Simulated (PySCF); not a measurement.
Calculation: PySCF 2.14.0 with B3LYP-D3(BJ)/def2-TZVP. All species are isolated molecules in the gas phase. One relaxed conformer stands for a flexible species; it need not be the lowest. B3LYP has the VWN-RPA correlation part, as in Gaussian. Delta-SCF ions had no search for a lower state. Excitations are Tamm–Dancoff values on a coarser integration grid. The basis has no diffuse functions, so Rydberg states are missing or too high.

Reference species (SMILES): `CC1(C)C=C1` (neutral, multiplicity 1).

```json
{
  "T1 excitation (TDA)": "4.23 eV",
  "vertical ionisation energy (Delta-SCF)": "9.32 eV",
  "HOMO–LUMO gap": "6.87 eV",
  "S1 oscillator strength": "0.004"
}
```

Changed species: `C(C)C1=CC1` (C–C–C–C torsion 0°).

Question: What does the change do to the T1 excitation (TDA), vertical ionisation energy (Delta-SCF), HOMO–LUMO gap and S1 oscillator strength?

Answer: the T1 excitation (TDA) increases by 0.10 eV, to 4.33 eV; the vertical ionisation energy (Delta-SCF) decreases by 0.28 eV, to 9.04 eV; the HOMO–LUMO gap rises by 0.07 eV, to 6.94 eV; the S1 oscillator strength hardly moves.
